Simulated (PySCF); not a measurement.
Isomers of [C6H7O2]-.

All values: PBE0/pcSseg-1 (PySCF) at GFN2-xTB geometries, gas phase, one conformer each.

(1) Rank by the highest Hirshfeld charge on any atom, lowest value first.
A. `CC=C=C(C)C(=O)[O-]`
B. `[O:1]=[C:2]1[CH:3]=[C:4]([O-:5])[CH2:6][CH2:7][CH2:8]1` (charge -1) with O1–C2–C3–C4 -179°, C3–C4–C6–C7 -29°, C4–C6–C7–C8 57°, C6–C7–C8–C2 -57°
C. `[CH2:1]=[CH:2][CH2:3]/[CH:4]=[CH:5]\[C:6](=[O:7])[O-:8]` (charge -1) with C1–C2–C3–C4 127°, C2–C3–C4–C5 119°, C4–C5–C6–O7 5°

(2) Rank by the highest IAO charge on any atom, highest value first.
A. `[CH2:1]=[CH:2][CH2:3]/[CH:4]=[CH:5]\[C:6](=[O:7])[O-:8]` (charge -1) with C1–C2–C3–C4 127°, C2–C3–C4–C5 119°, C4–C5–C6–O7 5°
B. `[CH2:1]=[CH:2][C:3](=[CH2:4])[CH2:5][C:6](=[O:7])[O-:8]` (charge -1) with C1–C2–C3–C4 164°, C2–C3–C5–C6 80°, C3–C5–C6–O7 -103°
C. `[O:1]=[C:2]1[CH:3]=[C:4]([O-:5])[CH2:6][CH2:7][CH2:8]1` (charge -1) with O1–C2–C3–C4 -179°, C3–C4–C6–C7 -29°, C4–C6–C7–C8 57°, C6–C7–C8–C2 -57°

## Answers

(1) B (+0.070 e), C (+0.101 e), A (+0.117 e).

(2) B (+0.521 e), A (+0.495 e), C (+0.312 e).

All values together:

| SMILES | HOMO (eV) | LUMO (eV) | lowest IAO charge (e) | highest IAO charge (e) | lowest Hirshfeld charge (e) | highest Hirshfeld charge (e) |
| --- | --- | --- | --- | --- | --- | --- |
| O=C1C=C([O-])CCC1 | -0.98 | 4.69 | -0.598 (O) | +0.312 (C) | -0.392 (O) | +0.070 (C) |
| CC=C=C(C)C(=O)[O-] | -1.35 | 4.60 | -0.630 (O) | +0.523 (C) | -0.424 (O) | +0.117 (C) |
| C=CC(=C)CC(=O)[O-] | -1.30 | 3.11 | -0.647 (O) | +0.521 (C) | -0.422 (O) | +0.122 (C) |
| C=CC/C=C\C(=O)[O-] | -1.40 | 3.51 | -0.647 (O) | +0.495 (C) | -0.434 (O) | +0.101 (C) |

Conformers: `[O:1]=[C:2]1[CH:3]=[C:4]([O-:5])[CH2:6][CH2:7][CH2:8]1` (charge -1) with O1–C2–C3–C4 -179°, C3–C4–C6–C7 -29°, C4–C6–C7–C8 57°, C6–C7–C8–C2 -57°; `[CH2:1]=[CH:2][C:3](=[CH2:4])[CH2:5][C:6](=[O:7])[O-:8]` (charge -1) with C1–C2–C3–C4 164°, C2–C3–C5–C6 80°, C3–C5–C6–O7 -103°; `[CH2:1]=[CH:2][CH2:3]/[CH:4]=[CH:5]\[C:6](=[O:7])[O-:8]` (charge -1) with C1–C2–C3–C4 127°, C2–C3–C4–C5 119°, C4–C5–C6–O7 5°.

Timing: 4 timed runs behind this (PBE0/pcSseg-1 NMR shielding; inputs of 15 atoms) took 17 to 82 s of wall time each, on one thread of various Arm Neoverse and Intel Xeon processors (where recorded). Some hosts were shared, so the times are rough.
